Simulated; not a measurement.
`B[CH](C)[GeH3]` + `O[SiH](F)[O][GeH3]` → `CO[SiH](F)[O][GeH3]` + `B[CH2][GeH3]`  (substitution at a C–C bond)

Computed with an electronic-structure code on PBE0-D4/def2-TZVP structures; ΔE is electronic, products minus reactants. CCSD(T)/CBS is the MP2 limit (def2-TZVPP, def2-QZVPP) plus CCSD(T) − MP2 in def2-TZVPP, frozen cores. DFT in def2-TZVPP. B3LYP here is the variant with VWN-RPA as its local correlation; programs differ in this. For Ge outer-core shells are correlated without core-valence functions, which leaves a few kJ/mol of doubt a bond. Scalar relativity is left out up to krypton. One conformer a species, not always the lowest.

Question: Is it downhill or uphill in electronic energy at CCSD(T)/CBS, and by how much? (An estimate is asked.)

Answer: the program gave: Uphill: ΔE = +11.6 kcal/mol.

Question: What do these levels give: PBE-D4, PBE0-D4, B3LYP-D4, ωB97M-V, B2PLYP, r2SCAN, PBE0, HF/def2-TZVPP, CCSD/def2-TZVPP, HF/def2-QZVPP, MP2/def2-QZVPP, MP2/CBS(def2)? (Estimate.)

Answer: The calculation gave: PBE-D4 11.4, PBE0-D4 11.2, B3LYP-D4 9.0, ωB97M-V 10.6, B2PLYP 9.5, r2SCAN 10.6, PBE0 10.8, HF/def2-TZVPP 5.0, CCSD/def2-TZVPP 10.2, HF/def2-QZVPP 4.9, MP2/def2-QZVPP 12.9, MP2/CBS(def2) 13.3 kcal/mol.

Largest T1 diagnostic among the species: 0.012.

In def2-TZVPP, CCSD(T) changes the Hartree–Fock value by +5.9 kcal/mol (the triples alone add +0.7 kcal/mol) and MP2 changes it by +7.5 kcal/mol. The D4 term adds +0.8 kcal/mol with B3LYP and +0.4 kcal/mol with PBE0; it sums over pairs of atoms, weighted by their polarisabilities, and B3LYP, whose exchange is more repulsive, gets the larger term.

Wall times of runs on species here (10 to 13 atoms): PBE-D4/def2-TZVPP single point (4 runs), 1.8 to 4.8 s each on 2 to 4 threads, plus one NVIDIA H100 GPU for one of the runs; PBE0-D4/def2-TZVP vibrational analysis (3 runs), 1.7 to 1.9 min each on 2 to 4 threads, plus one NVIDIA H100 GPU for one of the runs. They ran on various Arm Neoverse and Intel Xeon processors (where recorded). Some hosts and some GPUs were shared, and the program was a development build.
